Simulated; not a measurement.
## Abstraction of H: Si(CH3)F3 + SiH(CH3)F → Si(CH2)F3 + SiH2(CH3)F

Gas-phase species: Si(CH3)F3 (methyltrifluorosilane), singlet; SiH(CH3)F, doublet; Si(CH2)F3, doublet; SiH2(CH3)F, singlet. A radical takes H: the energy is the difference in strength between the C–H bond broken and the Si–H bond made.

Shapes, held fixed at every level: PBE0-D4/def2-TZVP. Programs: an electronic-structure code. Electronic energies: no zero-point or thermal term.

| level | kind | ΔE (kJ/mol) | less CCSD(T)/CBS estimate |
| --- | --- | --- | --- |
| HF/def2-TZVPP | Hartree–Fock | +10.4 | -31.0 |
| B3LYP-D4/def2-TZVPP | global hybrid | +44.9 | +3.5 |
| PBE0-D4/def2-TZVPP | global hybrid | +52.9 | +11.5 |
| wB97X-V/def2-TZVPP | range-separated hybrid | +42.7 | +1.3 |
| B2PLYP/def2-TZVPP | double hybrid | +43.5 | +2.1 |
| CCSD(T)/def2-TZVPP | coupled cluster or CI | +40.9 | -0.5 |
| CCSD(T)/CBS estimate | coupled cluster or CI | +41.4 | 0.0 |

The highest level, CCSD(T)/CBS estimate, gives ΔE = +41.4 kJ/mol; the levels span +10.4 to +52.9. The column of differences is taken from that level and isn't an error. No measured value is set beside it here. Open shells run unrestricted. The CBS estimate extrapolates MP2 from def2-TZVPP and def2-QZVPP and adds CCSD(T) − MP2 in the triple-zeta set, cores frozen.

Run times: 27 timed runs behind this (inputs of 7 to 8 atoms) needed 1.9 s to 4.5 min of wall time each (median 5 s), on 2 to 4 threads of AMD EPYC 7R13 or Arm Neoverse V1 (where recorded), plus one NVIDIA H100 GPU for one of the runs. Some hosts and some GPUs were shared, and the program was a development build.
